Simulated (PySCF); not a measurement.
## Ionisation energy of Md⁺ by level of theory

Md⁺ [Rn] 5f13 7s1 (3F) → Md²⁺ [Rn] 5f13 (2F), as a difference of total energies. Calculation: PySCF 2.14, in cc-pVDZ-X2C; scalar relativity by spin-free X2C-1e. Correlated levels: valence: [Xe] 4f14 5d10 frozen; valence and next inner shell: [Kr] 4d10 4f14 frozen. The calculations carry no spin-orbit coupling.

```
                                method  ionisation energy (eV)
                                   UHF                  11.646
                                   LDA                  13.135
                                   PBE                  12.875
                                  PBE0                  12.630
                                r2SCAN                  12.593
                         MP2 (valence)                  12.620
                     SCS-MP2 (valence)                  12.421
    MP2 (valence and next inner shell)                  12.668
SCS-MP2 (valence and next inner shell)                  12.464
```

Problem. How much does correlation contribute at MP2 (valence and next inner shell)?

Solution. 12.668 − (11.646) = 1.022 eV, measured against UHF.

Errors of the correlated levels include the incompleteness of this basis and the frozen core.

For comparison: 12.4 ± 0.4 eV (semi-empirical (NIST evaluation); NIST Atomic Spectra Database, ionization energies).
